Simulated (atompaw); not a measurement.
# LDA (PW92) PAW (atompaw) dataset for magnesium, non-relativistic all-electron reference.

```
Element                 : magnesium
Generator               : atompaw 4.2.0.5
Type                    : PAW
Functional              : LDA (PW92)
Relativity              : non-relativistic
Frozen core             : [Ne]
Valence charge          : 2
Reference configuration : 3s2 3p0
Partial waves           : 3s (bound): rc 2.45 bohr; 3s channel at 0.1 Ry: rc 1.90 bohr; 3p (bound, empty): rc 2.45 bohr; 3p channel at 0.9 Ry: rc 2.45 bohr
Local potential         : bessel scheme, radius 1.85 bohr
Core correction         : smooth core density matched at 1.85 bohr
Augmentation charge     : sinc compensation charge, radius 2.05 bohr; PAW radius 2.45 bohr; waves and projectors: custom rrkj gramschmidtortho
```

All-electron outer shells of the reference configuration (LDA (PW92), non-relativistic, ld1.x):

```json
{"shell": "3s", "level (eV)": "-4.77", "outermost node (bohr)": "0.91", "outermost maximum (bohr)": "2.53"}
{"shell": "3p", "level (eV)": "-1.38", "outermost node (bohr)": "0.96", "outermost maximum (bohr)": "3.50"}
```

(1) Estimate the cutoffs (Ry, on a coarse ladder) from which the occupation-weighted sum of valence levels, in a spherical-Bessel basis at the reference potential, stays within 10 and 1 mRy of its value at 400 Ry.

(2) Does the potential have ghost states?

(3) Is the overlap operator S = 1 + Σ q|β⟩⟨β| positive definite (Bessel basis up to 400 Ry)?

Answers

(1) 6 Ry and 6 Ry.

(2) No extra level below or beside the all-electron valence levels (s, p, d, f tested).

(3) Barely: its lowest eigenvalue is 0.013 (s channel).

The atompaw run behind this took 0.32 s of wall time on one thread (processor not recorded).
